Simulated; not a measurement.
Task: The mean radii <r> (bohr) of the occupied orbitals of an atom or ion are listed with their occupations. All-electron calculation, scalar-relativistic Kohn-Sham, PBE, spin-polarised, spherical densities, finite nucleus; Fermi nuclear charge, rms radius of each element as measured or else 0.836 A^(1/3) + 0.57 fm. Program: a radial shooting solver on a logarithmic mesh with Libxc functionals.

orbital  occ.       <r>
1s          2  0.008801
2s          2   0.03707
2p          6   0.03876
3s          2   0.09761
3p          6    0.1092
3d         10    0.1015
4s          2    0.2081
4p          6    0.2385
4d         10    0.2469
4f         14    0.2330
5s          2    0.4069
5p          6    0.4780
5d         10    0.5352
6s          2    0.8025
5f         14    0.6110
6p          6     1.000
6d         10     1.299
7s          2     1.791
7p          6     2.696

Name the element and its charge. Open shells, if any, are filled with parallel spins first.

Result: Z = 118, oganesson, charge 0: Og in [Rn] 5f14 6d10 7s2 7p6. The 1s radius gives Z: for a bare nucleus <r> = (2 gamma + 1)/(2Z) with gamma = sqrt(1 - (Z/c)^2), 0.008546 bohr for Z = 118, and screening makes it slightly larger (0.008801 here). The occupations add up to 118, and the charge is Z minus that.

Timing: the run behind this took 0.37 s on one thread (processor not recorded).
